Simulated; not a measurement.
Db2+, 103 electrons, occupied as [Rn] 5f14 6d2 7s1. All-electron calculation, non-relativistic Kohn-Sham, TPSS, spin-unpolarised, spherical densities, point nucleus; meta-GGA in the generalised Kohn-Sham scheme; relativity is left out, which matters for an element this heavy. Program: a radial shooting solver on a logarithmic mesh with Libxc functionals.

Unscreened Slater integrals over Kohn-Sham orbitals (eV).

integral     value
F0(7s,7s)   7.3705
F0(7s,6d)   8.6014
G2(7s,6d)   1.9311
F0(7s,6p)   9.0357
G1(7s,6p)  0.66320
F0(7s,5f)   9.5077
G3(7s,5f)  0.34761
F0(6d,6d)   11.954
F2(6d,6d)   6.3751
F4(6d,6d)   4.2549
F0(6d,6p)   13.560
F2(6d,6p)   6.8487
G1(6d,6p)   8.1161
G3(6d,6p)   5.0761
F0(6d,5f)   15.014
F2(6d,5f)   4.2543
F4(6d,5f)   2.0811
G1(6d,5f)   1.5455
G3(6d,5f)   1.3419
G5(6d,5f)   1.0658
F0(6p,6p)   16.254
F2(6p,6p)   8.9455
F0(6p,5f)   19.358
F2(6p,5f)   7.2573
G2(6p,5f)   3.2789
G4(6p,5f)   2.6230
F0(5f,5f)   29.134
F2(5f,5f)   14.735
F4(5f,5f)   9.7526
F6(5f,5f)   7.2168

Derived for the open shells (J is the average intra-shell exchange parameter used in DFT+U). 6d: Racah B = F2/49 - 5 F4/441 = 0.08186 eV, C = 35 F4/441 = 0.3377 eV, C/B = 4.13, F4/F2 = 0.667, J = (F2 + F4)/14 = 0.7593 eV.

Cost: the run behind this took 0.21 s (wall time) on one thread (processor not recorded).
